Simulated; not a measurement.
Input: A basis named .json is the Basis Set Exchange file of that set.

Input:
```yaml
crystal:
  periodic: [false, false, false]
  atoms:
    - {symbol: Cl, position_ang: [-1.08831466, -1.24132302, 0.03550894]}
    - {symbol: C, position_ang: [0.00000000, -0.00000000, 0.00000000]}
    - {symbol: Cl, position_ang: [1.61889286, -0.32232673, -0.04317288]}
    - {symbol: Cl, position_ang: [-0.53057821, 1.56364975, 0.00766394]}
basis:
  gaussian:
    orbitals: aug-cc-pV_D+d_Z.json
total_charge: 1
magnetization: {spin_polarized: false}
correlation: {method: ccsd_t, electrons: outside_noble_gas}
output: {forces: true}
```

Which total energy does the run end on?

-1416.67389 Eh (CCSD(T)/aug-cc-pV(D+d)Z). The basis has 119 functions. The run takes very roughly 60 core-seconds.
